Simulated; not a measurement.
Exchange energies: the exact (Fock) value of the Kohn-Sham orbitals and density-functional approximations, as 100 (|E| - |E exact|)/|E exact|, negative where the magnitude is too small. Species: Cn [Rn] 5f14 6d10 7s2; Cd [Kr] 4d10 5s2; Nb38+ [He] 2s1; Cs [Xe] 6s1; Ce4+ [Xe]. Calculated with a radial shooting solver on a logarithmic mesh with Libxc functionals: non-relativistic Kohn-Sham, exchange-only B88, spin-polarised, spherical densities, point nucleus. Every spin shell is full or empty, so the densities are truly spherical. Functionals are evaluated on that one density, not self-consistently.

| functional | Cn | Cd | Nb38+ | Cs | Ce4+ |
|---|---|---|---|---|---|
| exact (hartree) | -595.205 | -148.732 | -29.2219 | -184.005 | -198.553 |
| LDA | -3.28 | -4.89 | -13.17 | -4.69 | -4.60 |
| PW91 | +0.01 | +0.04 | -1.08 | -0.01 | 0.00 |
| OPTX | +2.25 | +1.23 | -0.25 | +1.30 | +1.38 |
| SOGGA | -1.60 | -2.27 | -5.79 | -2.22 | -2.17 |
| B86b | -0.05 | +0.05 | -0.50 | -0.02 | -0.01 |
| EV93 | -0.61 | -0.23 | +4.07 | -0.38 | -0.39 |
| APBE | +0.15 | +0.37 | +0.14 | +0.28 | +0.28 |
| revTPSS | -0.90 | -0.87 | +0.20 | -0.94 | -0.93 |
| SCAN | -0.06 | +0.21 | -0.25 | +0.14 | +0.13 |
| r2SCAN | -0.27 | -0.06 | -0.31 | -0.14 | -0.14 |
| MS2 | -0.71 | -0.54 | +0.32 | -0.62 | -0.62 |
| TASK | -1.62 | -2.25 | -1.97 | -2.21 | -2.17 |
| MVS | 0.00 | +0.09 | -0.45 | +0.05 | +0.05 |

Run times: 5 timed runs behind this took 0.06 to 0.34 s of wall time each (median 0.2 s), on one thread (processor not recorded).
